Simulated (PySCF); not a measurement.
Two species compared at the same levels of theory.

First species: C6H12SSi2.
Structure used (PBE0-D3(BJ)/def2-SVP), in Å, numbered top down from 1:
```xyz
21
C6H12SSi2 angstrom
Si    -3.8724    0.6542   -0.6134
C     -2.4434   -0.5249   -0.2494
C     -1.0670    0.1461   -0.3144
Si     0.3701   -1.0247    0.0381
C      2.0112   -0.1421   -0.0851
C      2.8475    0.2393    0.9453
C      3.9952    0.9575    0.5125
C      4.0225    1.1211   -0.8489
S      2.6603    0.3963   -1.5932
H     -5.1886   -0.0541   -0.5423
H     -3.8796    1.7764    0.3770
H     -3.7176    1.2401   -1.9820
H     -2.6151   -0.9717    0.7458
H     -2.5045   -1.3630   -0.9663
H     -0.8946    0.6005   -1.3064
H     -0.9980    0.9793    0.4074
H      0.2644   -1.5694    1.4273
H      0.3187   -2.1620   -0.9340
H      2.6396    0.0040    1.9911
H      4.7707    1.3370    1.1794
H      4.7790    1.6239   -1.4508
```

Second species: AlMe2(guanMe), C7H18AlN3.
SMILES: `CN(C)C1[N](C)[Al]([CH3])([CH3])<-[N]=1C`

Levels: CAM-B3LYP/def2-SVPD for HOMO energy, LUMO energy, HOMO–LUMO gap and static isotropic polarisability; TDDFT CAM-B3LYP/def2-SVPD for lowest singlet excitation; TDA CAM-B3LYP/def2-SVPD for lowest triplet excitation (Tamm–Dancoff). Geometries: PBE0-D3(BJ)/def2-SVP. Each species is one conformer at its optimised geometry, gas phase, non-relativistic unless stated; the electronic structure was computed with PySCF and density fitting.

The conformers computed, where there is a choice (atom-mapped SMILES and torsion angles):
- `[SiH3:1][CH2:2][CH2:3][SiH2:4][c:5]1[cH:6][cH:7][cH:8][s:9]1`: Si1–C2–C3–Si4 180°, C2–C3–Si4–C5 179°, C3–Si4–C5–C6 106°

Values for the first species:

| Property | Result |
| --- | --- |
| HOMO energy | -8.15 eV |
| LUMO energy | 0.23 eV |
| HOMO–LUMO gap | 8.38 eV |
| Lowest singlet excitation | 5.51 eV |
| Lowest triplet excitation (Tamm–Dancoff) | 3.64 eV |
| Static isotropic polarisability | 144.0 au |

**Question.** Estimate the same properties for the second species, and the change in each.

**Answer.** 
```json
{"property": "HOMO energy", "first": "-8.15 eV", "second": "-7.68 eV", "second less first": "+0.47 eV"}
{"property": "LUMO energy", "first": "0.23 eV", "second": "0.76 eV", "second less first": "+0.53 eV"}
{"property": "HOMO–LUMO gap", "first": "8.38 eV", "second": "8.44 eV", "second less first": "+0.06 eV"}
{"property": "lowest singlet excitation", "first": "5.51 eV", "second": "5.89 eV", "second less first": "+0.38 eV"}
{"property": "lowest triplet excitation (Tamm–Dancoff)", "first": "3.64 eV", "second": "4.72 eV", "second less first": "+1.08 eV"}
{"property": "static isotropic polarisability", "first": "144.0 au", "second": "134.9 au", "second less first": "-9.1 au"}
```

On the first: S1 lies 2.87 eV below the HOMO–LUMO gap; its leading configuration is HOMO→LUMO, weight 0.89. The 10 singlets span 5.51 to 7.38 eV, and their oscillator strengths add up to 0.40.

On the second: The polarisability is 19.99 Å³ as a volume (1 au = 0.148185 Å³), or 1.43 au for each of the 94 electrons. No computed singlet falls in the visible range (750 to 380 nm, 1.65 to 3.26 eV); S1 lies 2.63 eV above its blue end.

Time and hardware: of two timed runs behind this (TDDFT CAM-B3LYP/def2-SVPD; inputs of 21 to 29 atoms), the shorter needed 1.9 min of wall time and the longer 11 min, on 1 to 2 threads of Arm Neoverse N1 or Intel Xeon 6975P-C. The hosts were shared with other jobs.
